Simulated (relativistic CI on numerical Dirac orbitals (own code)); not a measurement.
A reference radial Dirac CI calculation of Cm III gave the lowest total energy -31248.95530 Ha in 15 SCF steps, from this input:

```
atom Cm  Z=96  charge=2  electrons=94
nucleus A=247  rms_radius_fm=5.8153
hamiltonian dirac-coulomb  breit=on  qed=on  c_scale=1
orbitals kli  potential=per-configuration
slater_scale 1
correlation none
mixing on
grid step=0.0125 r_max=86.5
scf mixing=0.4 start=green max_iterations=150 tolerance=2e-08 node_fill=0.05
configurations
  [Rn] 5f8
end
```

One setting was then changed (and the iteration limit cut to 69), and the output read:

```
SCF 1: [Rn] 5f8
 iter      energy (Ha)   residual   last orbital (Ha)
    1    -31272.818375   3.03e+00     -2.71159
    2    -31319.842417   1.08e+00     -1.64801
    3    -31323.218294   4.25e-01     -1.48654
    4    -31323.760119   1.96e-01     -1.55133
    5    -31323.854284   9.04e-02     -1.51448
    6    -31323.864687   2.13e-02     -1.47235
    7    -31323.867859   1.22e-02     -1.47639
    8    -31323.871300   1.30e-03     -1.48276
    9    -31323.871109   2.69e-04     -1.48228
   10    -31323.871052   2.54e-05     -1.48214
   11    -31323.871057   1.17e-06     -1.48216
   12    -31323.871057   5.67e-07     -1.48216
   13    -31323.871057   2.35e-09     -1.48216
error: orbital 5f5/2 not found
end: not converged
```

**Question.** Which setting was changed?
A. Breit term
B. end of the grid
C. configuration list
D. start potential

**Answer.** B. The end of the grid at 12.97 bohr. This setting is bad on purpose; its numbers may not be properties of the ion.
